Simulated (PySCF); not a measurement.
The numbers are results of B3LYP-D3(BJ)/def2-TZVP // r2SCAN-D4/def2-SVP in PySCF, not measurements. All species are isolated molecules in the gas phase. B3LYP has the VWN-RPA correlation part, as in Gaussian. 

Reference species: [Ag(CO)(H)] (neutral, multiplicity 1).

```
Item                                     Result
-------------------------------------  --------
charge on the central atom (Mulliken)   -0.01 e
HOMO                                   -6.72 eV
coordination number                           2
HOMO–LUMO gap                           4.08 eV
```

Changed species: [Ag(C2H4)(CN)] (L = C2H4, X = CN; the reference has L = CO, X = H).

Question: What does the change do to the charge on the central atom (Mulliken), HOMO, coordination number and HOMO–LUMO gap?

Answer: the charge on the central atom (Mulliken) rises by 0.19 e, to 0.18 e; the HOMO falls by 1.09 eV, to -7.81 eV; the coordination number increases by 1, to 3; the HOMO–LUMO gap goes up by 1.12 eV, to 5.20 eV.
